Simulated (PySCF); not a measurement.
Si(CCH)(H)3 (C2H4Si), SMILES C([SiH3])#C. Atoms are numbered in the order given.

```xyz
7

Si     0.0000     0.0000    -1.0595
C      0.0000     0.0000     0.7655
C      0.0000     0.0000     1.9744
H      1.2087     0.6979    -1.5489
H      0.0000    -1.3957    -1.5489
H     -1.2087     0.6979    -1.5489
H      0.0000     0.0000     3.0397
```
Charge 0, spin multiplicity 1.

Coordinates come from a TPSSh-D3(BJ)/def2-TZVP optimisation.

All values below come from PBE/def2-TZVPD run with PySCF.

Mulliken values depend strongly on the basis, most of all with diffuse functions as here. ESP charges are fitted to the potential on shells at 1.4 to 2.0 van der Waals radii. Atomic charges (e):

```csv
atom,IAO,ESP fit,Mulliken,meta-Löwdin
Si1,0.60,0.18,0.02,0.46
C2,-0.32,-0.01,-0.28,-0.27
C3,-0.18,-0.39,0.11,-0.15
H4,-0.10,-0.03,-0.01,-0.07
H5,-0.10,-0.03,-0.01,-0.07
H6,-0.10,-0.03,-0.01,-0.07
H7,0.21,0.30,0.18,0.18
```
